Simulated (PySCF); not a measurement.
Intended: C6H15B, singlet, geometry from GFN2-xTB, CCSD/STO-3G (PySCF).

PySCF was given this input:
```python
from pyscf import gto, scf, cc

mol = gto.Mole()
mol.atom = '''
Bx     0.10960004    0.05448047    0.16764879
C     1.34971883    0.26734358   -0.78850144
C     1.18205715   -0.08974423   -2.26639284
H     2.21475437   -0.27534128   -0.39456294
H     1.63294292    1.32418425   -0.71934327
H     0.37911736    0.48917675   -2.71572930
H     0.94540644   -1.14552137   -2.37871485
H     2.09680779    0.11268753   -2.82145337
C    -1.35504184   -0.20569525   -0.37895485
C    -2.04302334    1.13915030   -0.67099684
H    -1.97186892   -0.74109051    0.34641724
H    -1.36331242   -0.79190263   -1.29943239
H    -1.49029615    1.69835735   -1.42222400
H    -2.09496543    1.74476586    0.23111726
H    -3.05562121    0.98065894   -1.03690360
C     0.34127770    0.14063981    1.73608776
C     0.49544493   -1.27220069    2.32357944
H    -0.50215915    0.61716517    2.24140370
H     1.23533184    0.71115598    1.99775170
H     1.35292307   -1.77609706    1.88305125
H    -0.39001887   -1.87000190    2.12028003
H     0.64035737   -1.22756071    3.40117103
'''
mol.basis = 'sto-3g'
mol.charge = 0
mol.spin = 0
mol.verbose = 4
mol.build()

mf = scf.RHF(mol)
mf.kernel()

mycc = cc.CCSD(mf)
mycc.kernel()
print('E(CCSD) = %.10f' % mycc.e_tot)
```

The log (banner, timings and long lists left out):

```
Traceback (most recent call last):
  File "input.py", line 32, in <module>
  File "site-packages/pyscf/gto/mole.py", line 2558, in build
  File "site-packages/pyscf/gto/mole.py", line 394, in format_atom
  File "site-packages/pyscf/gto/mole.py", line 394, in <listcomp>
  File "site-packages/pyscf/gto/mole.py", line 373, in str2atm
  File "site-packages/pyscf/data/elements.py", line 1218, in _atom_symbol
RuntimeError: Unsupported atom symbol BX
```

Task: What went wrong, and how is it mended?

Result: The element symbol of atom 1 was typed as Bx. The program stops before any SCF cycle: `RuntimeError: Unsupported atom symbol BX`. Mend: type B.
```diff
 mol.atom = '''
-Bx     0.10960004    0.05448047    0.16764879
-C     1.34971883    0.26734358   -0.78850144
-C     1.18205715   -0.08974423   -2.26639284
-H     2.21475437   -0.27534128   -0.39456294
-H     1.63294292    1.32418425   -0.71934327
-H     0.37911736    0.48917675   -2.71572930
-H     0.94540644   -1.14552137   -2.37871485
-H     2.09680779    0.11268753   -2.82145337
-C    -1.35504184   -0.20569525   -0.37895485
-C    -2.04302334    1.13915030   -0.67099684
-H    -1.97186892   -0.74109051    0.34641724
-H    -1.36331242   -0.79190263   -1.29943239
-H    -1.49029615    1.69835735   -1.42222400
-H    -2.09496543    1.74476586    0.23111726
-H    -3.05562121    0.98065894   -1.03690360
-C     0.34127770    0.14063981    1.73608776
-C     0.49544493   -1.27220069    2.32357944
-H    -0.50215915    0.61716517    2.24140370
-H     1.23533184    0.71115598    1.99775170
-H     1.35292307   -1.77609706    1.88305125
-H    -0.39001887   -1.87000190    2.12028003
-H     0.64035737   -1.22756071    3.40117103
+    B     0.109600    0.054480    0.167649
+    C     1.349719    0.267344   -0.788501
+    C     1.182057   -0.089744   -2.266393
+    H     2.214754   -0.275341   -0.394563
+    H     1.632943    1.324184   -0.719343
+    H     0.379117    0.489177   -2.715729
+    H     0.945406   -1.145521   -2.378715
+    H     2.096808    0.112688   -2.821453
+    C    -1.355042   -0.205695   -0.378955
+    C    -2.043023    1.139150   -0.670997
+    H    -1.971869   -0.741091    0.346417
+    H    -1.363312   -0.791903   -1.299432
+    H    -1.490296    1.698357   -1.422224
+    H    -2.094965    1.744766    0.231117
+    H    -3.055621    0.980659   -1.036904
+    C     0.341278    0.140640    1.736088
+    C     0.495445   -1.272201    2.323579
+    H    -0.502159    0.617165    2.241404
+    H     1.235332    0.711156    1.997752
+    H     1.352923   -1.776097    1.883051
+    H    -0.390019   -1.870002    2.120280
+    H     0.640357   -1.227561    3.401171
 '''
```
The mended run converges to -258.04396 Eh.
